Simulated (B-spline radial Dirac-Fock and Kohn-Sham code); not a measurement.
# X-ray form factors of fermium in several charge states

Level of theory: Dirac-Fock orbitals of the configuration average with a finite nucleus; a radial finite-basis atomic code.

Configurations: Fm⁶⁷⁺ [Ar] 3d10 4s2 4p3; Fm⁶⁸⁺ [Ar] 3d10 4s2 4p2; Fm⁷⁴⁺ [Ar] 3d8; Fm⁷⁶⁺ [Ar] 3d6; Fm⁷⁸⁺ [Ar] 3d4; Fm⁷⁹⁺ [Ar] 3d3. The first column is f₀ of Fm⁶⁷⁺, the others are differences from it.

| s (Å⁻¹) | Fm⁶⁷⁺ | Δ Fm⁶⁸⁺ | Δ Fm⁷⁴⁺ | Δ Fm⁷⁶⁺ | Δ Fm⁷⁸⁺ | Δ Fm⁷⁹⁺ |
| --- | --- | --- | --- | --- | --- | --- |
| 0 | 33.000 | -1.000 | -7.000 | -9.000 | -11.000 | -12.000 |
| 0.1 | 32.946 | -0.994 | -6.968 | -8.966 | -10.963 | -11.962 |
| 0.2 | 32.784 | -0.976 | -6.874 | -8.863 | -10.853 | -11.848 |
| 0.3 | 32.517 | -0.946 | -6.720 | -8.696 | -10.672 | -11.661 |
| 0.4 | 32.150 | -0.906 | -6.511 | -8.467 | -10.425 | -11.405 |
| 0.5 | 31.691 | -0.856 | -6.251 | -8.183 | -10.118 | -11.086 |
| 0.7 | 30.525 | -0.734 | -5.607 | -7.476 | -9.350 | -10.290 |
| 0.9 | 29.096 | -0.594 | -4.851 | -6.639 | -8.436 | -9.337 |
| 1.1 | 27.489 | -0.450 | -4.050 | -5.742 | -7.446 | -8.303 |
| 1.4 | 24.924 | -0.253 | -2.897 | -4.423 | -5.966 | -6.744 |

Values without a named source are computed, but for edge energies of neutral atoms, which are taken from tables.
